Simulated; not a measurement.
The numbers below are computed, except where a source is named.
Problem. The mean radii <r> (bohr) of the occupied orbitals of an atom or ion are listed with their occupations. Code: a radial shooting solver on a logarithmic mesh with Libxc functionals. Model: scalar-relativistic Kohn-Sham, PBE, spin-polarised, spherical densities, finite nucleus; Fermi nuclear charge, rms radius of each element as measured or else 0.836 A^(1/3) + 0.57 fm.

| orbital | occ. | <r> |
|---|---|---|
| 1s down | 1 | 0.01240 |
| 1s up | 1 | 0.01240 |
| 2s up | 1 | 0.05199 |
| 2s down | 1 | 0.05199 |
| 2p up | 3 | 0.04935 |
| 2p down | 3 | 0.04935 |
| 3s up | 1 | 0.1343 |
| 3s down | 1 | 0.1343 |
| 3p up | 3 | 0.1400 |
| 3p down | 3 | 0.1400 |
| 3d up | 5 | 0.1278 |
| 3d down | 5 | 0.1278 |
| 4s up | 1 | 0.2889 |
| 4s down | 1 | 0.2890 |
| 4p up | 3 | 0.3140 |
| 4p down | 3 | 0.3140 |
| 4d up | 5 | 0.3247 |
| 4d down | 5 | 0.3246 |
| 4f up | 7 | 0.3156 |
| 4f down | 7 | 0.3156 |
| 5s up | 1 | 0.5899 |
| 5s down | 1 | 0.5891 |
| 5p up | 3 | 0.6676 |
| 5p down | 3 | 0.6665 |
| 5d up | 5 | 0.7737 |
| 5d down | 5 | 0.7726 |
| 6s up | 1 | 1.300 |
| 6s down | 1 | 1.308 |
| 6p up | 3 | 1.650 |
| 6p down | 3 | 1.673 |
| 5f up | 7 | 1.187 |
| 7s up | 1 | 3.907 |
| 7s down | 1 | 3.996 |
| 5f down | 3 | 1.230 |

Name the element and its charge. Open shells, if any, are filled with parallel spins first.

Solution. Z = 98, californium, charge 0: Cf in [Rn] 5f10 7s2. The 1s radius gives Z: for a bare nucleus <r> = (2 gamma + 1)/(2Z) with gamma = sqrt(1 - (Z/c)^2), 0.01223 bohr for Z = 98, and screening makes it slightly larger (0.01240 here). The occupations add up to 98, and the charge is Z minus that.

The run behind this took 0.49 s of wall time on one thread (processor not recorded).
